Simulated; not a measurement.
All-electron atom: the thorium ion Th42+ in [Kr] 4d10 4f2. Method: scalar-relativistic Kohn-Sham, LDA (Slater exchange, VWN5 correlation), spin-polarised, spherical densities, finite nucleus; open shells are filled with parallel spins first (spin-orbit coupling, left out, can overturn this in heavy ions); Fermi nuclear charge, rms radius 5.7848 fm; computed with a radial shooting solver on a logarithmic mesh with Libxc functionals.

Unscreened Slater integrals over Kohn-Sham orbitals (cm^-1). They are taken over the spin-up orbitals. Empty in this configuration: 5s.

\begin{tabular}{lr}
integral & value \\ \hline
F0(4f,4f) & 639010 \\
F2(4f,4f) & 342650 \\
F4(4f,4f) & 224720 \\
F6(4f,4f) & 164800 \\
F0(4f,4d) & 607360 \\
F2(4f,4d) & 302730 \\
F4(4f,4d) & 196610 \\
G1(4f,4d) & 307630 \\
G3(4f,4d) & 213400 \\
G5(4f,4d) & 157170 \\
F0(4f,4p) & 608630 \\
F2(4f,4p) & 307250 \\
G2(4f,4p) & 242070 \\
G4(4f,4p) & 178260 \\
F0(4f,4s) & 626980 \\
G3(4f,4s) & 221780 \\
F0(4f,5s) & 421000 \\
G3(4f,5s) & 44150 \\
F0(4d,4d) & 590400 \\
F2(4d,4d) & 300690 \\
F4(4d,4d) & 204570 \\
F0(4d,4p) & 590850 \\
F2(4d,4p) & 302520 \\
G1(4d,4p) & 377080 \\
G3(4d,4p) & 241160 \\
F0(4d,4s) & 605940 \\
G2(4d,4s) & 302190 \\
F0(4d,5s) & 415160 \\
G2(4d,5s) & 48887 \\
F0(4p,4p) & 592910 \\
F2(4p,4p) & 308510 \\
F0(4p,4s) & 607750 \\
G1(4p,4s) & 407780 \\
F0(4p,5s) & 415600 \\
G1(4p,5s) & 43018 \\
F0(4s,4s) & 624450 \\
F0(4s,5s) & 420250 \\
G0(4s,5s) & 31382 \\
F0(5s,5s) & 350590 \\
\end{tabular}

Derived for the open shells (J is the average intra-shell exchange parameter used in DFT+U). 4f: F4/F2 = 0.656, F6/F2 = 0.481, J = (286 F2 + 195 F4 + 250 F6)/6435 = 28440 cm^-1.

Run time: the calculation behind this took 0.22 s of wall time on one thread (processor not recorded).
